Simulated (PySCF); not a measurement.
Someone meant to run MP2/3-21G in PySCF on HN$_{2}$ (SMILES N#[NH+]), charge +1, singlet, geometry from GFN2-xTB.

Here is a job for PySCF.
```python
from pyscf import gto, scf, mp

mol = gto.M(
    atom='''
N    -0.000000   -0.000000   -0.644814
N     0.000000    0.000000    0.435382
H     0.000000    0.000000    1.466024
''',
    basis='3-21g',
    spin=0,
    verbose=4,
)

mf = scf.RHF(mol)
mf.kernel()

pt = mp.MP2(mf)
pt.kernel()
print('E(MP2) = %.10f' % pt.e_tot)
mf.analyze()
```

The log (banner, timings and long lists left out):

```
Traceback (most recent call last):
  File "input.py", line 3, in <module>
  File "site-packages/pyscf/gto/mole.py", line 119, in M
  File "site-packages/pyscf/gto/mole.py", line 2604, in build
  File "site-packages/pyscf/gto/mole.py", line 2392, in nelec
RuntimeError: Electron number 15 and spin 0 are not consistent
Note mol.spin = 2S = Nalpha - Nbeta, not 2S+1
```

**Question.** Find the mistake and give the fix.

**Answer.** The charge was left out. The program stops before any SCF cycle: `RuntimeError: Electron number 15 and spin 0 are not consistent`. Mend: charge=1.
```diff
     basis='3-21g',
+    charge=1,
     spin=0,
```
The mended run converges to -108.74129 Eh.
